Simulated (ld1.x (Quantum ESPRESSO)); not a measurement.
Pseudopotential generation for technetium (Tc): PAW, PBE, scalar-relativistic.

| Property | Result |
| --- | --- |
| Element | Tc (Z = 43) |
| Generator | ld1.x (Quantum ESPRESSO) 7.5 |
| Type | PAW |
| Functional | PBE |
| Relativity | scalar-relativistic |
| Frozen core | [Kr] |
| Valence charge | 7 |
| Reference configuration | 4d5 5s2 5p0 |
| Partial waves | 5s (bound): rcut 2.25, rcutus 2.70 bohr; 5s channel at 4.25 Ry: rcut 2.25, rcutus 2.70 bohr; 5p (bound, empty): rcut 2.15, rcutus 2.90 bohr; 5p channel at 0.75 Ry: rcut 2.15, rcutus 2.90 bohr; 4d (bound): rcut 1.50, rcutus 1.90 bohr; 4d channel at 0.05 Ry: rcut 1.50, rcutus 1.90 bohr |
| Local potential | all-electron potential smoothed inside 2.80 bohr (lloc = -1) |
| Core correction | a·sin(br)/r model core inside 1.90 bohr |
| Augmentation charge | GAUSS, radius 1.65 bohr |

Problem. Estimate the cutoffs (Ry, on a coarse ladder) from which the occupation-weighted sum of valence levels, in a spherical-Bessel basis at the reference potential, stays within 10 and 1 mRy of its value at 400 Ry.

Solution. 30 Ry and 45 Ry.

Problem. What does a ghost test show?

Solution. No extra level below or beside the all-electron valence levels (s, p, d, f tested).

Problem. Is the overlap operator S = 1 + Σ q|β⟩⟨β| positive definite (Bessel basis up to 400 Ry)?

Solution. Yes: its lowest eigenvalue is 0.57 (p channel).

Problem. Which valence shell sets the plane-wave cutoff?

Solution. 4d: its level needs 30 Ry to come within 1 mRy, against 6 Ry for 5s.

Problem. Tests: 4d5 5s1 5p0; 4d5 5s0 5p0; 4d4 5s0 5p0; 4d6 5s1 5p0; 4d4 5s2 5p1; 4d5 5s0 5p1; 4d5 5s1 5p1. Which has the largest error in its energy relative to the reference configuration, and how large is it?

Solution. 4d4 5s0 5p0, with -204 meV (all-electron minus pseudo) on +51.71 eV.

Time and hardware: the run behind this took 8.2 s on one thread (processor not recorded).
